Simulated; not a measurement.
Values are calculated unless marked as measured or tabulated.
Fm, configuration [Rn] 5f12 7s2.

Level of theory: Dirac Kohn-Sham, PBE, spin-unpolarised, spherical densities, finite nucleus; open shells fill j = l - 1/2 first; Fermi nuclear charge, rms radius 5.89 fm (a radial shooting solver on a logarithmic mesh with Libxc functionals).

Energy parts (hartree):
part                       energy
total                 -34881.2177
kinetic                44891.1640
electron-nucleus      -92072.8446
Hartree                12861.3805
exchange-correlation    -560.9176

Orbitals (lengths in bohr, moments of r in powers of bohr; <r^-3> diverges for s and p1/2; r(90%) holds 90 % of the orbital's charge):
| orbital | occ. | eigenvalue (hartree) | <r^-3> | <r> | <1/r> | r(90%) |
|---|---|---|---|---|---|---|
| 1s1/2 | 2 | -5223.422 | - | 0.01201 | 143.4 | 0.0225 |
| 2s1/2 | 2 | -1007.860 | - | 0.04948 | 37.02 | 0.0789 |
| 2p1/2 | 2 | -976.2585 | - | 0.03950 | 37.10 | 0.0677 |
| 2p3/2 | 4 | -761.4158 | 48060 | 0.05089 | 25.12 | 0.0828 |
| 3s1/2 | 2 | -260.9358 | - | 0.1294 | 13.32 | 0.192 |
| 3p1/2 | 2 | -246.1252 | - | 0.1208 | 13.26 | 0.184 |
| 3p3/2 | 4 | -195.5522 | 12370 | 0.1412 | 10.07 | 0.212 |
| 3d3/2 | 4 | -172.1986 | 2221 | 0.1211 | 9.977 | 0.188 |
| 3d5/2 | 6 | -162.4805 | 1620 | 0.1270 | 9.396 | 0.196 |
| 4s1/2 | 2 | -69.51870 | - | 0.2792 | 5.717 | 0.400 |
| 4p1/2 | 2 | -62.59698 | - | 0.2760 | 5.613 | 0.400 |
| 4p3/2 | 4 | -48.86903 | 3419 | 0.3147 | 4.524 | 0.454 |
| 4d3/2 | 4 | -37.92799 | 586.6 | 0.3084 | 4.352 | 0.456 |
| 4d5/2 | 6 | -35.49042 | 414.9 | 0.3195 | 4.147 | 0.471 |
| 4f5/2 | 6 | -21.07307 | 107.6 | 0.3022 | 3.908 | 0.464 |
| 4f7/2 | 8 | -20.39608 | 99.50 | 0.3075 | 3.832 | 0.471 |
| 5s1/2 | 2 | -15.91790 | - | 0.5676 | 2.595 | 0.800 |
| 5p1/2 | 2 | -13.05222 | - | 0.5844 | 2.485 | 0.830 |
| 5p3/2 | 4 | -9.50014 | 878.7 | 0.6659 | 2.066 | 0.946 |
| 5d3/2 | 4 | -5.30185 | 129.2 | 0.7282 | 1.847 | 1.06 |
| 5d5/2 | 6 | -4.77676 | 89.50 | 0.7562 | 1.764 | 1.10 |
| 6s1/2 | 2 | -2.18156 | - | 1.257 | 1.074 | 1.79 |
| 6p1/2 | 2 | -1.33277 | - | 1.404 | 0.9495 | 2.03 |
| 6p3/2 | 4 | -0.79730 | 120.2 | 1.698 | 0.7608 | 2.49 |
| 5f5/2 | 6 | -0.21534 | 12.09 | 1.105 | 1.227 | 1.79 |
| 7s1/2 | 2 | -0.14893 | - | 3.857 | 0.3246 | 5.75 |
| 5f7/2 | 6 | -0.14366 | 10.68 | 1.156 | 1.182 | 1.89 |
| 7p1/2 | 0 | -0.04763 | - | 5.429 | 0.2296 | 8.34 |
| 6d3/2 | 0 | -0.02832 | 3.863 | 3.838 | 0.3625 | 6.66 |
| 6d5/2 | 0 | -0.01485 | 1.988 | 4.560 | 0.3098 | 8.02 |

The highest occupied level is 5f7/2 at -3.909 eV. Summed over all electrons, <r^2> = 88.08 bohr^2, which gives a Langevin (diamagnetic) susceptibility term of -69.8 x 10^-6 cm^3/mol. The electron density at the nucleus is 1.218e+07 e/bohr^3.

The run behind this took 0.19 s on one thread (processor not recorded).
